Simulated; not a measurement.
Saddle point of CH4AlClO2, closed shell (CH₄AlClO₂ ([CH3][O][Al]([OH])[Cl]) → CH₂AlClO ([Cl][Al]1[CH2][O]1) + H₂O (still joined by a long Al–O bond); bonds formed: Al1–C4, O2–H5; bonds broken: C4–H5; bonds weakened to dative contacts: Al1–O2), PBE0-D4/def2-TZVP structure:

```xyz
9
angstrom
Al -0.3045 -0.7037 0.6264
O -0.6212 1.1013 0.9682
O 1.2229 -0.8865 -0.0980
C 0.4295 -0.1391 -1.1069
H -0.3472 0.9950 -0.1069
Cl -1.5399 -1.9910 1.6824
H -0.0139 1.6524 1.4747
H 0.1865 -0.7612 -1.9721
H 0.9876 0.7327 -1.4677
```

Energies are electronic, without zero-point energy. Barriers and step energies count from the start structure reached by relaxing down the imaginary mode; all methods use the PBE0-D4 structures, on which another method's saddle can fall below an end. Computed with an electronic-structure code (basis: def2-TZVPP, with def2-QZVPP for the basis limit); correlated methods freeze the cores. B3LYP uses VWN-RPA correlation. Extrapolation: Hartree–Fock as exp(−7.88 √X), correlation as X^−2.97.

| method | barrier (kJ/mol) | step energy (kJ/mol) |
| --- | --- | --- |
| SPW92 | 241.6 | 218.6 |
| PBE-D4 | 263.2 | 228.8 |
| BLYP-D4 | 289.0 | 246.7 |
| r2SCAN-D4 | 281.2 | 242.0 |
| B97M-V | 296.4 | 244.8 |
| PBE0-D4 | 283.7 | 241.0 |
| B3LYP-D4 | 303.6 | 255.4 |
| r2SCAN0-D4 | 295.2 | 249.7 |
| BHLYP-D4 | 328.2 | 269.4 |
| CAM-B3LYP-D4 | ? | 258.7 |
| wB97X-V | 299.8 | 249.9 |
| wB97M-V | ? | 244.8 |
| B2PLYP | 306.2 | 256.3 |
| PBE-QIDH | 298.4 | 250.2 |
| RPA on PBE | 298.1 | 246.3 |
| HF | 375.3 | 293.6 |
| MP2 | ? | 251.9 |
| CCSD | 315.3 | 257.6 |
| CCSD(T) | 302.3 | 249.6 |

Question: Fill in the withheld barriers. (Judge from chemistry; the value comes from the calculation.)

Answer: By the calculation: CAM-B3LYP-D4 308.0; MP2 299.5; wB97M-V 294.4 kJ/mol. Each is the energy of the saddle less that of the start structure, by the same method.

For comparison, the barrier by CCSD(T) at an estimated basis limit (MP2 extrapolated from triple and quadruple zeta, plus CCSD(T) − MP2 in triple zeta) is 301.7 kJ/mol.

No T1 diagnostic of these runs exceeds 0.014.

Labels in which every atom is bracketed show which atoms are joined, not bond orders.

For scale, one of the runs: CCSD(T)/def2-TZVPP, 233 basis functions, launched by `dft run in.yaml --threads 4 --pin off --events-out ev --progress --plain --max-ram 9574MiB`. Time: 2.5 min of wall clock on 4 CPU threads of an Intel Xeon; the host was shared. Peak host memory: 4.1 GiB.
